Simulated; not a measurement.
Charge is removed step by step from the 7s level of neutral uranium, starting from [Rn] 5f3 6d1 7s2. Calculated with a radial shooting solver on a logarithmic mesh with Libxc functionals: non-relativistic Kohn-Sham, TPSS, spin-unpolarised, spherical densities, point nucleus; meta-GGA in the generalised Kohn-Sham scheme; relativity is left out, which matters for an element this heavy.

removed (e)  E - E(0) (eV)  eigenvalue (eV)  E minus straight line (eV)
0                    0.000           -3.406                       0.000
0.125                0.457           -3.913                      -0.228
0.25                 0.978           -4.426                      -0.392
0.375                1.564           -4.944                      -0.491
0.5                  2.215           -5.468                      -0.526
0.625                2.931           -5.996                      -0.494
0.75                 3.714           -6.528                      -0.397
0.875                4.563           -7.065                      -0.232
1                    5.480           -7.609                       0.000

Removing the whole electron costs 5.480 eV by Delta-SCF, against 3.406 eV from minus the eigenvalue at the starting occupation. Slater's transition state (half an electron removed) gives 5.468 eV. Integrating minus the eigenvalue over the occupation (Janak's theorem) gives 5.480 eV. The mean slope of the eigenvalue, de/dn, is 4.20 eV per electron.

Timing: 9 timed runs behind this took 0.15 to 0.17 s of wall time each (median 0.16 s), on one thread (processor not recorded).
